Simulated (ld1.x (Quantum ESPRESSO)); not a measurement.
# Ti: what ld1.x (Quantum ESPRESSO) 7.5 does with a changed input

Command:

```bash
ld1.x < Ti.in > Ti.out
```

Input:

```
&input
   title='Ti', zed=22., rel=2, dft='WC', iswitch=3,
   config='[Ar] 3d2 4s1.5 4p0', rel_dist='average',
   nld=5, rlderiv=2.25, eminld=-7.0, emaxld=5.0, deld=0.02
 /
 &inputp
   pseudotype=3, lpaw=.true., tm=.true., lloc=-1, rcloc=1.70,
   nlcc=.false.,
   which_augfun='PSQ', rmatch_augfun_nc=.true.,
   file_pseudopw='Ti.UPF', file_wfcaegen='ae.wfc', file_wfcncgen='nc.wfc', file_beta='beta', file_chi='chi', file_wfcusgen='us.wfc'
 /
6
3S  1  0   2.00   0.00  1.35  1.50  0.0
4S  2  0   1.50   0.00  1.35  1.50  0.0
3P  2  1   6.00   0.00  1.65  2.05  0.0
4P  3  1   0.00   0.00  2.05  1.65  0.0
3D  3  2   2.00   0.00  1.30  1.65  0.0
3D  3  2   0.00   2.55  1.30  1.65  0.0
 &test
   configts(1)='3s2 3p6 3d2 4s1.5 4p0'
 /
```

This is an input that runs to its end, with one change: rcut and rcutus of 4P swapped. The unchanged file is no sound one. The ghost test of this file was not conclusive.

Task: How does the run end?

Result: The program refuses the input: "read_psconfig: rcut or rcutus is wrong".

```
Program LD1 v.7.5

 %%%%%%%%%%%%%%%%%%%%%%%%%%%%%%%%%%%%%%%%%%%%%%%%%%%%%%%%%%%%%%%%%%%%%%%%%%%%%%
     Error in routine read_psconfig (1):
     rcut or rcutus is wrong
 %%%%%%%%%%%%%%%%%%%%%%%%%%%%%%%%%%%%%%%%%%%%%%%%%%%%%%%%%%%%%%%%%%%%%%%%%%%%%%

     stopping ...
```
